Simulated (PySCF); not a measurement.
Excitations are Tamm–Dancoff values on a coarser integration grid. The basis has no diffuse functions, so Rydberg states are missing or too high.

Z-matrix (Å, degrees):
```
C
H 1 1.0883
Si 1 1.7115 2 115.90
H 3 1.4742 1 122.02 2 -174.30
H 3 1.4782 4 112.76 1 -176.74
Si 1 1.8671 2 116.17 3 -164.77
N 6 1.7213 1 100.78 2 -154.34
H 7 1.0083 6 121.17 1 -175.12
H 7 1.0106 8 112.11 6 176.63
```
Charge 0, spin multiplicity 1.

### Question
What is the computed S1 oscillator strength, T1 excitation (TDA) and brightest of the four lowest singlets (TDA) (PySCF with B3LYP-D3(BJ)/def2-TZVP)?

### Answer

- S1 oscillator strength: 0.050
- T1 excitation (TDA): 2.12 eV
- brightest of the four lowest singlets (TDA): 4.68 eV
